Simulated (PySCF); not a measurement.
## Removing the step error of a finite difference

System: HCdCl, singlet, geometry from GFN2-xTB (such geometries of metal compounds can be far from the true shape) (core potentials on Cd). Level: PySCF with CAMB3LYP/def2-SVPD, polarisability. Sums are taken with unrounded values, so a last digit can differ.

Second differences of the energy in a field along z gave a polarisability along z of 50.717 bohr³ at step 0.02 and 52.979 bohr³ at step 0.05 (atomic units).

**Question.** Extrapolate to zero step.

**Answer.** The leading error of a symmetric difference goes as h², so A(h) = A0 + c h². Then c = (52.979 - (50.717))/(0.05² - 0.02²) = 1080 (atomic units) and A0 = 50.717 - c × 0.02² = 50.287 bohr³. The analytic value from the same program and level is 50.355 bohr³: the smaller step missed it by 0.362, the extrapolation by -0.069.
